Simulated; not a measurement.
All-electron atom: Fl in [Rn] 5f14 6d10 7s1.75 7p2.25 (fractional occupations, a model configuration).

All-electron calculation, scalar-relativistic Kohn-Sham, r2SCAN, spin-polarised, spherical densities, finite nucleus; open shells are filled with parallel spins first (spin-orbit coupling, left out, can overturn this in heavy ions); meta-GGA in the generalised Kohn-Sham scheme; Fermi nuclear charge, rms radius 6.1 fm (estimated from 0.836 A^(1/3) + 0.57 fm). Program: a radial shooting solver on a logarithmic mesh with Libxc functionals.

Energy parts (hartree):
total: -49237.2091
kinetic: 66244.2439
electron-nucleus: -132179.5696
Hartree: 17403.7084
exchange-correlation: -705.5918

Orbitals (lengths in bohr, moments of r in powers of bohr):
| orbital | occ. | eigenvalue (hartree) | <r^2> |
|---|---|---|---|
| 1s up | 1 | -7424.360 | 0.0001318 |
| 1s down | 1 | -7424.358 | 0.0001318 |
| 2s up | 1 | -1526.983 | 0.001910 |
| 2s down | 1 | -1526.983 | 0.001910 |
| 2p up | 3 | -1131.618 | 0.002035 |
| 2p down | 3 | -1131.618 | 0.002035 |
| 3s up | 1 | -411.9181 | 0.01248 |
| 3s down | 1 | -411.9177 | 0.01248 |
| 3p up | 3 | -306.5291 | 0.01525 |
| 3p down | 3 | -306.5287 | 0.01525 |
| 3d up | 5 | -244.8150 | 0.01311 |
| 3d down | 5 | -244.8147 | 0.01311 |
| 4s up | 1 | -119.1709 | 0.05571 |
| 4s down | 1 | -119.1702 | 0.05571 |
| 4p up | 3 | -85.05327 | 0.07141 |
| 4p down | 3 | -85.05258 | 0.07141 |
| 4d up | 5 | -61.49793 | 0.07724 |
| 4d down | 5 | -61.49720 | 0.07723 |
| 4f up | 7 | -39.99498 | 0.06958 |
| 4f down | 7 | -39.99430 | 0.06958 |
| 5s up | 1 | -31.57127 | 0.2149 |
| 5s down | 1 | -31.56981 | 0.2149 |
| 5p up | 3 | -20.25233 | 0.2903 |
| 5p down | 3 | -20.25115 | 0.2902 |
| 5d up | 5 | -11.59625 | 0.3702 |
| 5d down | 5 | -11.59469 | 0.3701 |
| 6s up | 1 | -6.06274 | 0.8744 |
| 6s down | 1 | -6.05935 | 0.8750 |
| 5f up | 7 | -3.68779 | 0.5240 |
| 5f down | 7 | -3.68567 | 0.5239 |
| 6p up | 3 | -2.92869 | 1.376 |
| 6p down | 3 | -2.92797 | 1.374 |
| 6d up | 5 | -0.66863 | 2.783 |
| 6d down | 5 | -0.65611 | 2.664 |
| 7s up | 1 | -0.61918 | 5.458 |
| 7s down | 0.75 | -0.56533 | 5.062 |
| 7p up | 2.25 | -0.15326 | 13.55 |

The highest occupied level is 7p up at -4.170 eV. Summed over all electrons, <r^2> = 92.73 bohr^2, which gives a Langevin (diamagnetic) susceptibility term of -73.4 x 10^-6 cm^3/mol. The spin density at the nucleus is 486.9 e/bohr^3 (1s -1.5, 2s 4.2, 3s 2.4, 4s 0.8, 5s 3.2, 6s 13.3, 7s 464.6). The density falls to 0.001 e/bohr^3 at r = 4.86 bohr. Spin moment in Bohr magnetons: 2.5.

Run time: the run behind this needed 0.33 s on one thread (processor not recorded).
